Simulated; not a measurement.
Two isomers of CH9NSSi2: A = `N[SiH2]CS[SiH3]`, B = `C[SiH](S)N[SiH3]`.

Gas-phase electronic energies from the program, PBE0-D4/def2-TZVP geometries. CCSD(T)/CBS adds triple-zeta CCSD(T) − MP2 to the extrapolated MP2 energy (def2 sets, frozen cores). Functionals use def2-TZVPP. B3LYP here is the variant with VWN-RPA as its local correlation; programs differ in this. Each species was taken in one conformer, which may not be the lowest.

Question: Which isomer does CCSD(T)/CBS put lower? Give the gap. (Best estimate.)

Answer: The calculation gave: B, by 30.6 kcal/mol.

Question: Give E(B) − E(A) in kcal/mol with B3LYP-D4, PBE0-D4, CCSD/def2-TZVPP, HF/def2-TZVPP, PBE-D4, ωB97M-V, r2SCAN-D4. (Estimate.)

Answer: The calculation gave: B3LYP-D4 -30.5, PBE0-D4 -29.6, CCSD/def2-TZVPP -31.4, HF/def2-TZVPP -31.9, PBE-D4 -28.4, ωB97M-V -30.9, r2SCAN-D4 -30.8. None reverses the order clearly.

Largest T1 diagnostic: 0.011.

From PBE to PBE0 (25 % exact exchange), in def2-TZVPP and without D4, E(B) − E(A) moves by −1.2 kcal/mol.

Wall times of runs on species here (14 atoms): PBE0-D4/def2-TZVPP single point (2 runs), 1.6 to 2.6 s each; PBE0-D4/def2-TZVP relaxation (2 runs), 23 to 82 s each. They ran on one NVIDIA H100 GPU, with 2 threads of AMD EPYC 7R13. The hosts and some GPUs were shared, so the times are rough. The program was a development build.
